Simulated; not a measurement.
C20H28B, relaxed as a doublet with UKS PBE-D4/def2-SVP, starting from a model built from a lattice or polyhedron. Force threshold 0.03 eV/Å.

Single mean-field runs in def2-SVP are fitted with def2-universal-jkfit.

Start:

Cartesian coordinates in Å:
```
B 0.0070 -2.6462 0.7032
C -1.3018 -1.0871 2.1963
C -0.2121 -2.5107 -1.7961
C 1.9382 -1.7782 -0.6820
C 0.6303 -0.2245 0.7918
C 2.5492 0.6619 -0.6064
C 0.4119 -0.0749 -1.7108
C 1.2288 2.2451 0.8934
C -1.4872 -0.9728 -0.3087
C -2.8178 0.6390 1.1503
C -0.8776 1.5255 -0.2709
C -0.6782 1.3954 2.2521
C 1.0467 2.3695 -1.6260
C 0.7836 -2.8061 -0.6510
C -1.8295 0.3498 2.3073
C -0.7608 -1.0787 -1.6805
C 1.3707 -0.3386 -0.5540
C 0.0625 1.2131 0.9261
C 2.0153 2.1081 -0.4654
C -0.1282 1.3622 -1.5912
C -2.0714 0.4927 -0.2100
H -0.8060 -3.3778 0.7395
H 0.6806 -2.8667 1.4978
H -0.6268 -1.2761 2.9879
H -2.1163 -1.7901 2.2200
H -1.0196 -3.2221 -1.8011
H 0.3299 -2.6037 -2.7361
H 2.6357 -2.0020 0.1127
H 2.4505 -1.8790 -1.6388
H 1.3057 -0.4050 1.6107
H 3.2269 0.4677 0.2084
H 3.0511 0.5393 -1.5563
H 0.9287 -0.1787 -2.6714
H 1.9372 2.0434 1.6978
H 0.8510 3.2502 0.9858
H -2.3183 -1.6543 -0.3221
H -3.6296 -0.0530 1.1489
H -3.1966 1.6536 1.2435
H -1.2864 2.5073 -0.1592
H 0.0233 1.1723 3.0808
H -1.0464 2.3554 2.3125
H 1.5086 2.2875 -2.5828
H 0.6217 3.3634 -1.5336
H 1.1619 -3.8016 -0.7227
H -2.3730 0.4478 3.2504
H -1.4385 -0.8946 -2.4915
H 2.8244 2.7849 -0.5095
H -0.8218 1.5850 -2.4168
H -2.7376 0.7024 -1.0226
```

Q: Estimate the energy that the relaxation releases and the steps that it takes.

A: 475.2 kJ/mol, in 15 steps; 72 s on 2 threads of AMD EPYC 7R13 on a shared host and a share (18 GiB) of an NVIDIA H100 80GB HBM3. No frequencies were taken in this run, so the end may be a saddle point.

Q: Does the start keep its bonding and symmetry?

A: Bonds formed: C5–C9 (atoms count from 1).

Q: Predict the relaxed structure.

A: 
```csv
atom,x (Å),y (Å),z (Å)
B1,0.3198,-3.3810,0.5408
C2,-1.7172,-0.8402,2.8536
C3,-0.1918,-2.4851,-1.8862
C4,1.9417,-1.7617,-0.7893
C5,0.3163,-0.2408,0.4921
C6,2.5221,0.6638,-0.5939
C7,0.4148,-0.0001,-1.8513
C8,1.2434,2.1775,0.8634
C9,-1.0475,-0.7579,-0.1736
C10,-2.8239,0.6388,1.1049
C11,-0.9284,1.5842,-0.3230
C12,-0.6992,1.4035,2.2157
C13,1.0570,2.4317,-1.6346
C14,0.8536,-2.8424,-0.8213
C15,-1.9756,0.5567,2.3927
C16,-0.6879,-1.0495,-1.6511
C17,1.3602,-0.3356,-0.6696
C18,0.0179,1.2513,0.8580
C19,2.0014,2.0966,-0.4629
C20,-0.1262,1.4483,-1.6529
C21,-1.9823,0.4757,-0.1673
H22,-0.7256,-4.0099,0.5842
H23,1.0109,-3.3356,1.5455
H24,-0.8569,-1.0662,3.5026
H25,-2.4954,-1.6126,2.7499
H26,-1.0488,-3.1895,-1.8458
H27,0.2381,-2.5536,-2.9106
H28,2.6384,-1.9342,0.0590
H29,2.5546,-1.7973,-1.7185
H30,0.6254,-0.8302,1.3787
H31,3.1804,0.4184,0.2686
H32,3.1451,0.5501,-1.5084
H33,0.9245,-0.0797,-2.8373
H34,1.9193,1.9084,1.7051
H35,0.8977,3.2167,1.0576
H36,-1.4909,-1.6328,0.3456
H37,-3.6247,-0.1311,1.1306
H38,-3.3381,1.6237,1.0631
H39,-1.3567,2.6083,-0.2458
H40,0.0207,1.1764,3.0324
H41,-0.9623,2.4784,2.3286
H42,1.6114,2.3785,-2.5966
H43,0.6858,3.4749,-1.5361
H44,1.3356,-3.8297,-1.0966
H45,-2.5746,1.0511,3.2038
H46,-1.5591,-0.8573,-2.3115
H47,2.8534,2.8095,-0.4549
H48,-0.8064,1.6882,-2.4994
H49,-2.6704,0.4435,-1.0380
```
Bond lengths: 26 × C–C 1.49 to 1.60 Å; 1 × B–C 1.56 Å; 26 × C–H 1.10 to 1.13 Å; 2 × B–H 1.22 Å.
